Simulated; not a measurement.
Results of a calculation; reference values are marked as such.
All-electron atom: neutral lawrencium in [Rn] 5f14 6d0.5 7s2 7p0.5 (fractional occupations, a model configuration).

Code: a radial shooting solver on a logarithmic mesh with Libxc functionals. Model: Dirac Kohn-Sham, PBE, spin-unpolarised, spherical densities, point nucleus; open shells are shared between the two j in proportion to 2j + 1.

Energy parts (eV):
part                       energy
total                 -1028195.50
kinetic                1367490.76
electron-nucleus      -2755851.76
Hartree                 376367.47
exchange-correlation    -16201.97

Orbitals (lengths in bohr, moments of r in powers of bohr; r(90%) holds 90 % of the orbital's charge):
| orbital | occ. | eigenvalue (eV) | r(90%) |
|---|---|---|---|
| 1s1/2 | 2 | -153848.9 | 0.0214 |
| 2s1/2 | 2 | -30053.76 | 0.0750 |
| 2p1/2 | 2 | -29054.35 | 0.0643 |
| 2p3/2 | 4 | -22208.03 | 0.0801 |
| 3s1/2 | 2 | -7846.426 | 0.183 |
| 3p1/2 | 2 | -7397.719 | 0.175 |
| 3p3/2 | 4 | -5773.773 | 0.204 |
| 3d3/2 | 4 | -5107.362 | 0.181 |
| 3d5/2 | 6 | -4803.938 | 0.189 |
| 4s1/2 | 2 | -2125.053 | 0.380 |
| 4p1/2 | 2 | -1917.493 | 0.380 |
| 4p3/2 | 4 | -1470.808 | 0.435 |
| 4d3/2 | 4 | -1155.304 | 0.435 |
| 4d5/2 | 6 | -1077.723 | 0.451 |
| 4f5/2 | 6 | -662.0207 | 0.440 |
| 4f7/2 | 8 | -640.0947 | 0.447 |
| 5s1/2 | 2 | -497.7175 | 0.754 |
| 5p1/2 | 2 | -411.0065 | 0.781 |
| 5p3/2 | 4 | -292.4014 | 0.899 |
| 5d3/2 | 4 | -168.6065 | 0.996 |
| 5d5/2 | 6 | -151.3056 | 1.04 |
| 6s1/2 | 2 | -71.6683 | 1.67 |
| 6p1/2 | 2 | -45.4071 | 1.88 |
| 6p3/2 | 4 | -26.9687 | 2.32 |
| 5f5/2 | 6 | -14.0636 | 1.55 |
| 5f7/2 | 8 | -11.4150 | 1.62 |
| 7s1/2 | 2 | -5.8468 | 5.02 |
| 6d3/2 | 0.2 | -2.5128 | 4.73 |
| 7p1/2 | 0.166667 | -2.2371 | 7.04 |
| 6d5/2 | 0.3 | -1.8127 | 5.40 |
| 7p3/2 | 0.333333 | -1.2983 | 9.05 |

The highest occupied level is 7p3/2 at -1.298 eV. Summed over all electrons, <r^2> = 97.65 bohr^2, which gives a Langevin (diamagnetic) susceptibility term of -77.3 x 10^-6 cm^3/mol. The density falls to 0.001 e/bohr^3 at r = 5.10 bohr.

The run behind this took 0.3 s on one thread (processor not recorded).
